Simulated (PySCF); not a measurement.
**A series of derivatives of C[S+](C)[AlH3-]**

Parent skeleton `[CH3:1][S+:2]([CH3:3])[AlH3-:4]`; one hydrogen on atom 1 is replaced by X. Hydrogens on one atom are averaged.

PySCF calculation with PBE0-D3(BJ)/def2-SVP geometry and σ from GIAO-PBE0/pcSseg-1; equivalent nuclei averaged, non-relativistic, one conformer, in vacuum.

Chemical shifts δ = σref − σ; TMS for 13C (σref 184.41), 1H (σref 31.27); 33S (σref 495.66) against CS2; 27Al (σref 489.28) vs AlH4-, all at this level.

Parent (X = H): C1 24.0, S2 -92.0, C3 24.0, Al4 74.1, H(C1) 2.12, H(C3) 2.12, H(Al4) 3.99 ppm. Effects are Δδ = δ(X) − δ(H), positive for deshielding.

(1) Give Δδ (ppm) for X = nPr, OCOCH3, SO2CH3, OSiH3, 2-furyl.

(2) Which position responds most, and to which substituents?

## Answers

(1) 
```csv
X,SMILES,C1,S2,C3,Al4,H(C1),H(C3),H(Al4)
nPr,CCCC[S@@+](C)[AlH3-],+21.3,+22.9,-0.6,+0.4,+0.18,+0.02,+0.02
OCOCH3,CC(=O)OC[S@@+](C)[AlH3-],+42.1,+79.2,-2.1,-3.0,+2.93,+0.29,-0.02
SO2CH3,C[S@+]([AlH3-])CS(C)(=O)=O,+39.2,+24.4,+0.4,+3.7,+1.23,+0.50,+0.07
OSiH3,C[S@+]([AlH3-])CO[SiH3],+54.3,+65.3,-5.5,-6.8,+2.68,+0.15,-0.06
2-furyl,C[S@@+]([AlH3-])Cc1ccco1,+11.5,+69.6,-4.0,-6.8,+1.49,-0.05,-0.40
```

(2) S2: from +22.9 ppm with nPr to +79.2 ppm with OCOCH3.

Run times: 6 timed runs behind this (PBE0/pcSseg-1 NMR shielding; inputs of 13 to 22 atoms) took 23 to 46 s of wall time each (median 41 s), on one thread of Arm Neoverse N1 or Arm Neoverse V1. The hosts were shared, so the times are rough.
